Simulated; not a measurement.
All-electron atom: N II in [He] 2s2 2p1.5 3s0.5 (fractional occupations, a model configuration). Calculated with a radial shooting solver on a logarithmic mesh with Libxc functionals: non-relativistic Kohn-Sham, PBEsol, spin-unpolarised, spherical densities, point nucleus.

Unscreened Slater integrals over Kohn-Sham orbitals (cm^-1). Empty in this configuration: 3p.

F0(3s,3s): 48113
F0(3s,2p): 63049
G1(3s,2p): 4812.9
F0(3s,2s): 62984
G0(3s,2s): 3687.6
F0(3s,1s): 69091
G0(3s,1s): 1743.0
F0(3s,3p): 44560
G1(3s,3p): 29529
F0(2p,2p): 166310
F2(2p,2p): 76472
F0(2p,2s): 164420
G1(2p,2s): 100650
F0(2p,1s): 235140
G1(2p,1s): 26643
F0(2p,3p): 56071
F2(2p,3p): 9705.5
G0(2p,3p): 4013.5
G2(2p,3p): 3933.4
F0(2s,2s): 163870
F0(2s,1s): 231170
G0(2s,1s): 17730
F0(2s,3p): 55889
G1(2s,3p): 3440.6
F0(1s,1s): 898940
F0(1s,3p): 61560
G1(1s,3p): 2438.9
F0(3p,3p): 41785
F2(3p,3p): 21733

Derived for the open shells (J is the average intra-shell exchange parameter used in DFT+U). 2p: J = F2/5 = 15290 cm^-1.

Timing: the run behind this took 0.05 s of wall time on one thread (processor not recorded).
